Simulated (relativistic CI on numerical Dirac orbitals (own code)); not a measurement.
Computed by Dirac-Coulomb-Breit CI, separate exchange-only KLI orbitals for each configuration, a model potential for QED, unscaled Slater integrals (own radial code, finite nucleus).

The strongest absorption lines from the ground level of an ion, among the configurations computed and to levels below about 1710 eV (vacuum wavelength in nm, gf): 0.76690 (1.9), 0.76898 (0.97), 1.9525 (4.2), 1.9796 (2.5), 1.9862 (6.5), 1.9889 (2.2), 2.5487 (1.8), 2.5522 (1.3).

Task: Which ion is it?
A. Mt LXV
B. Mc LXIX
C. Lr LIX
D. Mc LXXI

Result: D. Mc LXXI has 45 electrons and the ground level 4s2.4p6.4d9 2D_5/2; the strongest line goes to 4s2.4p6.4d8.4f 2F°_7/2. The pattern of lines fixes the number of electrons, and along that sequence the line energies rise steadily with the charge (about as its square where n changes within one kind of shell, about linearly where n is kept but much faster in heavy ions where fine structure, which grows about as Z⁴, sets the gap, and irregularly where shells cross), which fixes Z. Configurations outside the model, such as inner-shell arrays, can give stronger lines. At this charge energies of transitions that change n are usually good to better than 1 %, and those within a shell (Δn = 0) to a few per cent.

LS names give the leading component of a level, which can be under half, so a name can repeat, a term be missing and a line seem to break the LS rules.

The run behind this took 1.7 s on one thread of Arm Neoverse V2. The host was shared with other jobs.
